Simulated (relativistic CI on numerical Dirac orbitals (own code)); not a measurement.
Inner-shell lines of Th⁵⁸⁺

Method of calculation: Dirac-Coulomb-Breit CI, separate exchange-only KLI orbitals for each configuration, QED by a radiative potential, valence Slater integrals scaled by 0.9 (own radial code, finite nucleus).

CI space (outside the closed core [Ar]): 3d¹⁰4s²4p², 3d⁹4s²4p³, 3d⁹4s²4p²4f, 3d⁹4s²4p²5p, 3d⁹4s4p⁴, 3d¹⁰4s4p³. Levels of other configurations are missing.

The table holds the strongest lines. The upper levels have an inner-shell vacancy. Auger decay, open to those above the ionisation limit, is not computed, and radiative decays to configurations outside the model are missing too. Absolute energies can be off by a few tenths of a per cent, and at this charge the scaling can make term splittings too narrow, so close lines can change order. LS names give the leading component, which can be well under half, for lower levels too. Brackets number the levels in order of energy.

| λ (Å) | Upper | Lower | A (s⁻¹) | gA (s⁻¹) |
| --- | --- | --- | --- | --- |
| 3.60951 | 3d⁹4s²4p²4f ³D°1 [69] | 3d¹⁰4s²4p² ³P0 [1] | 5.79e+14 | 1.74e+15 |
| 3.60795 | 3d⁹4s²4p²4f ¹D°2 [195] | 3d¹⁰4s²4p² ¹D2 [3] | 5.82e+14 | 2.91e+15 |
| 3.60762 | 3d⁹4s²4p²4f ³D°1 [192] | 3d¹⁰4s²4p² ³P1 [2] | 5.54e+14 | 1.66e+15 |
| 3.60738 | 3d⁹4s²4p²4f ³D°2 [193] | 3d¹⁰4s²4p² ³P1 [2] | 5.69e+14 | 2.85e+15 |
| 3.60714 | 3d⁹4s²4p²4f ¹F°3 [196] | 3d¹⁰4s²4p² ¹D2 [3] | 5.69e+14 | 3.99e+15 |
| 3.60584 | 3d⁹4s²4p²4f ³D°3 [336] | 3d¹⁰4s²4p² ³P2 [6] | 5.76e+14 | 4.03e+15 |
| 3.60522 | 3d⁹4s²4p²4f ³P°1 [197] | 3d¹⁰4s²4p² ¹D2 [3] | 5.65e+14 | 1.69e+15 |
| 3.6045 | 3d⁹4s²4p²4f ³D°1 [339] | 3d¹⁰4s²4p² ¹S0 [7] | 5.65e+14 | 1.70e+15 |
| 3.60421 | 3d⁹4s²4p²4f ³P°2 [337] | 3d¹⁰4s²4p² ³P2 [6] | 5.76e+14 | 2.88e+15 |
| 3.60412 | 3d⁹4s²4p²4f ³P°0 [194] | 3d¹⁰4s²4p² ³P1 [2] | 5.70e+14 | 5.70e+14 |
| 3.60386 | 3d⁹4s²4p²4f ³P°1 [338] | 3d¹⁰4s²4p² ³P2 [6] | 5.68e+14 | 1.70e+15 |
| 3.46498 | 3d⁹4s²4p²4f ³P°2 [365] | 3d¹⁰4s²4p² ³P2 [6] | 8.91e+13 | 4.45e+14 |
| 3.46289 | 3d⁹4s²4p²4f ³D°3 [258] | 3d¹⁰4s²4p² ¹D2 [3] | 8.67e+13 | 6.07e+14 |
| 3.46195 | 3d⁹4s²4p²4f ³D°2 [260] | 3d¹⁰4s²4p² ¹D2 [3] | 2.54e+14 | 1.27e+15 |
| 3.46088 | 3d⁹4s²4p²4f ³P°2 [249] | 3d¹⁰4s²4p² ³P1 [2] | 7.15e+13 | 3.57e+14 |
| 3.45991 | 3d⁹4s²4p²4f ³D°1 [94] | 3d¹⁰4s²4p² ³P0 [1] | 9.05e+14 | 2.71e+15 |
| 3.45865 | 3d⁹4s²4p²4f ³D°3 [375] | 3d¹⁰4s²4p² ³P2 [6] | 9.67e+13 | 6.77e+14 |
| 3.45862 | 3d⁹4s²4p²4f ³D°1 [255] | 3d¹⁰4s²4p² ³P1 [2] | 3.99e+14 | 1.20e+15 |
| 3.45845 | 3d⁹4s²4p²4f ³D°1 [256] | 3d¹⁰4s²4p² ³P1 [2] | 4.85e+14 | 1.45e+15 |
| 3.45761 | 3d⁹4s²4p²4f ³D°1 [376] | 3d¹⁰4s²4p² ³P2 [6] | 8.66e+13 | 2.60e+14 |
| 3.45673 | 3d⁹4s²4p²4f ³P°0 [259] | 3d¹⁰4s²4p² ³P1 [2] | 8.78e+14 | 8.78e+14 |
| 3.45664 | 3d⁹4s²4p²4f ³D°2 [260] | 3d¹⁰4s²4p² ³P1 [2] | 5.23e+14 | 2.62e+15 |
| 3.45635 | 3d⁹4s²4p²4f ¹F°3 [267] | 3d¹⁰4s²4p² ¹D2 [3] | 6.93e+14 | 4.85e+15 |
| 3.45571 | 3d⁹4s²4p²4f ¹D°2 [269] | 3d¹⁰4s²4p² ¹D2 [3] | 6.42e+14 | 3.21e+15 |
| 3.45471 | 3d⁹4s²4p²4f ³P°1 [270] | 3d¹⁰4s²4p² ¹D2 [3] | 2.06e+14 | 6.17e+14 |
| 3.45443 | 3d⁹4s²4p²4f ³P°1 [378] | 3d¹⁰4s²4p² ³P2 [6] | 8.04e+14 | 2.41e+15 |
| 3.45435 | 3d⁹4s²4p²4f ³G°3 [271] | 3d¹⁰4s²4p² ¹D2 [3] | 5.66e+13 | 3.96e+14 |
| 3.45389 | 3d⁹4s²4p²4f ¹P°1 [272] | 3d¹⁰4s²4p² ¹D2 [3] | 7.02e+14 | 2.10e+15 |
| 3.45291 | 3d⁹4s²4p²4f ³D°3 [380] | 3d¹⁰4s²4p² ³P2 [6] | 6.25e+14 | 4.38e+15 |
| 3.45271 | 3d⁹4s²4p²4f ¹D°2 [381] | 3d¹⁰4s²4p² ³P2 [6] | 5.93e+14 | 2.96e+15 |
| 3.45265 | 3d⁹4s²4p²4f ¹P°1 [387] | 3d¹⁰4s²4p² ¹S0 [7] | 8.28e+14 | 2.48e+15 |
| 3.45161 | 3d⁹4s²4p²4f ³G°3 [383] | 3d¹⁰4s²4p² ³P2 [6] | 1.31e+14 | 9.15e+14 |
| 3.45151 | 3d⁹4s²4p²4f ³F°2 [266] | 3d¹⁰4s²4p² ³P1 [2] | 7.22e+13 | 3.61e+14 |
| 3.45128 | 3d⁹4s²4p²4f ³D°2 [384] | 3d¹⁰4s²4p² ³P2 [6] | 1.71e+14 | 8.55e+14 |
| 3.45043 | 3d⁹4s²4p²4f ¹D°2 [269] | 3d¹⁰4s²4p² ³P1 [2] | 1.81e+14 | 9.05e+14 |

The run behind this took 1.2 s on one thread (processor not recorded).
